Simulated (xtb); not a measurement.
xtb input (GFN2-xTB):

```bash
xtb mol.xyz --gfn 2 --sp --chrg -1 --uhf 0
```
mol.xyz:
```
3

Ga     0.03908312     0.00901922     0.02739589
H     -0.34102489    -1.49850867    -0.35503713
H     -0.87055175     1.21891281    -0.49423555
```

From its output:

```
[ERROR] Program stopped due to fatal error
-3- Single point calculation terminated
-2- xtb_calculator_singlepoint: Electronic structure method terminated
-1- scf: Self consistent charge iterator did not converge
########################################################################
```

Convergence was not reached.

This state (charge -1, singlet) is run at the relaxed geometry of the species with charge 0 and multiplicity 2.
